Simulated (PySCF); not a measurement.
**Cost of response and excited-state runs on `C=C1C=CC([C@@H](C)[GeH3])=C1`, C8H12Ge**

Numbering as in the mapped SMILES `[CH2:1]=[C:2]1[CH:3]=[CH:4][C:5]([C@@H:6]([CH3:7])[GeH3:8])=[CH:9]1`; H(Xn) means a hydrogen on atom n. Ha(C1) is cis to C3; Hb(C1) is trans to C3.

PySCF with density fitting, on 1 thread of an Arm Neoverse V1, shared host. Command: `OMP_NUM_THREADS=1 python excited_run.py task.json out`

How long does each of these runs take, and how much memory?
- excited states, HF/def2-SVP; Tamm-Dancoff; spin-orbit couplings; 1 states; 4 triplets; quadratic response for 4 states; IEF-PCM cyclohexane; damping 0.1
- excited states, wB97X-D/cc-pVDZ; Tamm-Dancoff; spin-orbit couplings; 10 states; 4 triplets; quadratic response for 4 states; guess atom
- excited states, wB97X-D/def2-SVP; Tamm-Dancoff; spin-orbit couplings; 8 states; 4 triplets; quadratic response for 4 states; writes grids
- excited states, wB97X/def2-SVP; Tamm-Dancoff; spin-orbit couplings; 8 states; 4 triplets; quadratic response for 4 states; IEF-PCM chloroform; fitting basis def2-universal-jkfit


| run | level | basis functions | wall time | peak memory (GiB) |
| --- | --- | --- | --- | --- |
| excited states | HF/def2-SVP | 204 | 27 s | 0.86 |
| excited states | wB97X-D/cc-pVDZ | 199 | 72 s | 1.2 |
| excited states | wB97X-D/def2-SVP | 204 | 80 s | 1.1 |
| excited states | wB97X/def2-SVP | 204 | 74 s | 1.2 |

Times from a shared host are rough.
